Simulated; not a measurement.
A nudged elastic band was laid between two geometries of a periodic cell of 15 atoms, Ag₁₂H₂N (surface Ag(111), adsorbate NH2).

Theory: DFT PBE, scalar-relativistic, plane waves, PAW. Settings: cutoff 420 eV, k mesh 3x3x1, gaussian smearing 0.15 eV, no spin polarisation.

| Property | Result |
| --- | --- |
| movable images | 5 |
| climbing image | yes |
| spring | 5.0 eV/Å² |
| optimiser | quadratic models (default) |
| start path | IDPP |
| force threshold | 0.03 eV/Å |
| iteration limit | 63 |
| end points | relaxed |
| atoms held | 1 to 4 |

Image 0:

```xyz
15
Lattice="5.7841 0.0000 0.0000 2.8921 5.0092 0.0000 0.0000 0.0000 16.7227" Properties=species:S:1:pos:R:3
Ag 1.446 0.835 1.000
Ag 4.338 0.835 1.000
Ag 2.892 3.339 1.000
Ag 5.784 3.339 1.000
Ag 0.000 1.699 3.554
Ag 2.892 1.688 3.431
Ag 1.458 4.154 3.415
Ag 4.326 4.154 3.415
Ag 0.000 -0.035 5.768
Ag 2.892 -0.076 5.710
Ag 1.410 2.452 5.993
Ag 4.375 2.451 5.993
N 2.892 2.495 7.641
H 2.892 3.318 8.243
H 2.892 1.675 8.249
```

Image 6:

```xyz
15
Lattice="5.7841 0.0000 0.0000 2.8921 5.0092 0.0000 0.0000 0.0000 16.7227" Properties=species:S:1:pos:R:3
Ag 1.446 0.835 1.000
Ag 4.338 0.835 1.000
Ag 2.892 3.339 1.000
Ag 5.784 3.339 1.000
Ag 0.001 1.661 3.513
Ag 2.893 1.678 3.462
Ag 1.457 4.169 3.526
Ag 4.330 4.169 3.527
Ag 0.003 0.142 6.944
Ag 2.894 -0.022 5.833
Ag 1.408 2.443 5.875
Ag 4.382 2.442 5.876
N 2.895 3.127 7.258
H 5.788 1.858 7.022
H 2.894 2.733 8.201
```

**Question.** What changes between the two ends?

**Answer.** Contacts lost: Ag5–Ag9, Ag7–Ag9, Ag8–Ag9, N13–H14. Contacts made: Ag9–N13, Ag9–H14, Ag11–H14, Ag12–H14. The atom that moves furthest is H14, by 3.47 Å; four of its nearest neighbours are N13 1.02, H15 1.64, Ag12 2.83, Ag11 2.83 Å at the first end and Ag9 1.72, Ag11 1.90, Ag12 1.91, N13 3.17 Å at the last.

**Question.** Give the energies along the band, and the barrier.

**Answer.** The forces met the threshold. The highest image is number 4 of 0 to 6, 2.33 eV above the first end and 0.59 eV above the last; the last end lies 1.73 eV above the first. The profile has 2 maxima (images 1, 4) with wells between them (image 2): this band takes more than one step, which may be the mechanism or a detour left from its start path. Neighbouring images differ by up to 2.2 eV, so the band resolves the path poorly. By the program's own check the climbing image is of a kind that is not told: the force calls were inconclusive, a negative curvature could not be distinguished from the path's own, the only one lies far off the path, or fixed occupations may fill a level only in part (lowest curvatures found: -3.39 and 0.07 eV/Å²). Limits of this set-up: coarse k mesh, thin slab, slab without dipole correction, odd electron count without spin, a typed lattice constant that wasn't relaxed here.

```tsv
image	path coordinate (Å)	energy (eV)	Ag5–Ag9 (Å)	Ag7–Ag9 (Å)	Ag8–Ag9 (Å)
0	0.00	0.00	2.81	2.88	2.87
1	1.33	0.08	2.75	2.90	2.89
2	2.66	0.04	2.94	3.05	3.07
3	3.99	0.08	2.91	2.99	3.02
4	5.32	2.33	2.78	2.90	2.94
5	6.88	1.91	2.82	2.95	2.99
6	8.43	1.73	3.75	3.84	3.83
```

**Question.** What is the geometry of the highest image?

**Answer.** 
```xyz
15
Lattice="5.7841 0.0000 0.0000 2.8921 5.0092 0.0000 0.0000 0.0000 16.7227" Properties=species:S:1:pos:R:3:forces:R:3
Ag 1.446 0.835 1.000 -0.01 0.06 -0.04
Ag 4.338 0.835 1.000 0.01 0.02 -0.06
Ag 2.892 3.339 1.000 -0.03 -0.04 0.10
Ag 5.784 3.339 1.000 0.03 -0.04 -0.01
Ag 0.019 1.690 3.532 0.00 0.00 0.00
Ag 2.883 1.671 3.549 0.00 0.00 0.00
Ag 1.444 4.164 3.485 0.00 0.00 0.00
Ag 4.324 4.168 3.422 0.00 0.00 0.00
Ag -0.003 0.100 5.814 0.00 0.00 0.00
Ag 2.868 -0.044 5.882 0.00 0.00 0.00
Ag 1.431 2.501 6.201 0.00 0.00 0.00
Ag 4.377 2.414 5.884 0.00 0.00 0.00
N 3.062 3.525 7.245 0.00 0.00 0.00
H 4.935 3.625 7.036 0.00 0.00 0.00
H 3.212 3.635 8.253 0.00 0.00 0.00
```

The band took 47 iterations and about 120 core-minutes.

The run took 36 min on 4 threads of Intel(R) Xeon(R) Platinum 8488C (Sapphire Rapids) (shared host), peak memory 2.7 GiB.
